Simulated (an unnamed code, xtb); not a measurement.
**CH4CuGaOSi: which of two structures lies lower**

We compare a, a singlet given by its coordinates, with b, a singlet given by its coordinates. Both are isolated molecules in the gas phase, relaxed with BLYP-D3(BJ)/def2-SVP.

a (Å):

```json
{"atom": "C", "x (Å)": "-0.9466", "y (Å)": "0.5037", "z (Å)": "-1.0286"}
{"atom": "Cu", "x (Å)": "0.4238", "y (Å)": "1.2067", "z (Å)": "1.6945"}
{"atom": "Ga", "x (Å)": "-0.2073", "y (Å)": "2.4792", "z (Å)": "-0.1009"}
{"atom": "O", "x (Å)": "0.4628", "y (Å)": "-0.7530", "z (Å)": "1.3279"}
{"atom": "Si", "x (Å)": "0.1732", "y (Å)": "-0.6782", "z (Å)": "-0.2512"}
{"atom": "H", "x (Å)": "-1.0769", "y (Å)": "0.4512", "z (Å)": "-2.1256"}
{"atom": "H", "x (Å)": "-1.9169", "y (Å)": "0.6142", "z (Å)": "-0.5013"}
{"atom": "H", "x (Å)": "-0.4853", "y (Å)": "3.5734", "z (Å)": "-1.2492"}
{"atom": "H", "x (Å)": "1.1116", "y (Å)": "-1.4436", "z (Å)": "-1.1357"}
```

Close contacts (Å): C1–Ga3 2.30, C1–Si5 1.80, Cu2–Ga3 2.29, Cu2–O4 1.99, Cu2–Si5 2.72, O4–Si5 1.61, C1–H6 1.11, C1–H7 1.11, Ga3–H8 1.61, Si5–H9 1.50.

b (Å):

```xyz
9

C    -3.3629    1.3943    0.8600
Cu    1.3801    0.4325    1.5148
Ga    0.5404    2.7690    2.2399
O    -0.4170    1.2032    1.4129
Si   -1.8616    0.5698    0.8457
H    -3.4987    2.4146    1.2472
H    -4.2597    0.8940    0.4638
H    -1.6596   -0.8109    0.3268
H     2.8167    0.0981    1.7065
```

Close contacts (Å): C1–Si5 1.71, Cu2–Ga3 2.59, Cu2–O4 1.96, Ga3–O4 2.01, O4–Si5 1.68, C1–H6 1.10, C1–H7 1.10, Cu2–H9 1.49, Si5–H8 1.49.

Which of the two would you expect CCSD(T)/def2-SVP + ΔMP2/def2-TZVPP electronic energies to favour?

Too close to call at this level: CCSD(T)/def2-SVP + ΔMP2/def2-TZVPP gives E(b) − E(a) = −3.49 kJ/mol.

The same difference at several levels:

```tsv
level	geometry	E(b) − E(a) (kJ/mol)	departure from the last row (kJ/mol)	job, with rough time for the two
BLYP-D3(BJ)/def2-SVP	BLYP-D3(BJ)/def2-SVP	−44.80	−41.31	optimisation, 2.6 min
HF/def2-SVP	BLYP-D3(BJ)/def2-SVP	+8.59	+12.08	part of the CCSD(T) run
MP2/def2-SVP	BLYP-D3(BJ)/def2-SVP	+8.33	+11.83	part of the CCSD(T) run
CCSD(T)/def2-SVP	BLYP-D3(BJ)/def2-SVP	−6.30	−2.81	single point
CCSD(T)/def2-SVP + ΔMP2/def2-TZVPP	BLYP-D3(BJ)/def2-SVP	−3.49		single point, 2.4 min
```

The largest departure from CCSD(T)/def2-SVP + ΔMP2/def2-TZVPP is that of BLYP-D3(BJ)/def2-SVP, 41.31 kJ/mol. Levels run at GFN2-xTB geometries aren't shown. The last row adds to CCSD(T) the change of the MP2 difference between the two basis sets, here +2.81 kJ/mol.

With harmonic frequencies from BLYP-D3(BJ)/def2-SVP (ideal gas, rigid rotor, one conformer each, 298.15 K, 1 atm): on the last row, ΔE + ΔZPE = −4.42 kJ/mol. A mode under 50 cm⁻¹ makes harmonic enthalpies and free energies unreliable, so none is given.

The T1 diagnostic of structures a and b is large, so the coupled-cluster value is less sure. The correlated steps freeze 21 core orbitals; the filled d shell of Ga is correlated; the last core shell of Cu is correlated, in a basis made for valence electrons. Run with the unnamed code; the last row on 2 threads of Arm Neoverse V1 on a shared host.

Run times: 12 timed runs behind this (inputs of 9 atoms), on 2 threads of Arm Neoverse V1. The machines were shared with other jobs. The unnamed code was a development build.
